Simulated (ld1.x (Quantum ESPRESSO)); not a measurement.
## LDA (PZ) RRKJ dataset for In (Z = 49), scalar-relativistic all-electron reference.

```
Element                 : indium
Generator               : ld1.x (Quantum ESPRESSO) 7.5
Type                    : norm-conserving RRKJ (Kleinman–Bylander form)
Functional              : LDA (PZ)
Relativity              : scalar-relativistic
Frozen core             : [Kr] 4d10
Valence charge          : 3
Reference configuration : 5s1 5p0 (charge +2)
Partial waves           : 5p (bound, empty): rc 2.25 bohr; 5s (bound): rc 2.00 bohr
Local potential         : the s channel
Core correction         : none
```

Problem. Does this generation succeed?

Solution. No. ld1.x (Quantum ESPRESSO) 7.5 stopped with "compute_phi: phi has nodes before r_c": the RRKJ expansion in Bessel functions gave a pseudo-wave with a node inside its radius. Before that it printed "This function has    1 nodes for 0 < r <    2.244".

The run behind this lasted 0.07 s of wall time on one thread (processor not recorded).
